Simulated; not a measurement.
Lr+, configuration [Rn] 5f14 7s2. Method: scalar-relativistic Kohn-Sham, PBEsol, spin-polarised, spherical densities, point nucleus; computed with a radial shooting solver on a logarithmic mesh with Libxc functionals.

X-ray form factor f0, the Fourier transform of the density (f0(0) = 102):

sin(theta)/lambda (1/angstrom),f0 (electrons)
0.05,100.763
0.1,97.526
0.15,93.204
0.2,88.460
0.25,83.618
0.3,78.853
0.4,70.040
0.5,62.581
0.6,56.455
0.8,47.168
1,40.461
1.25,34.186
1.5,29.180
2,21.378

The calculation behind this took 0.4 s of wall time on one thread (processor not recorded).
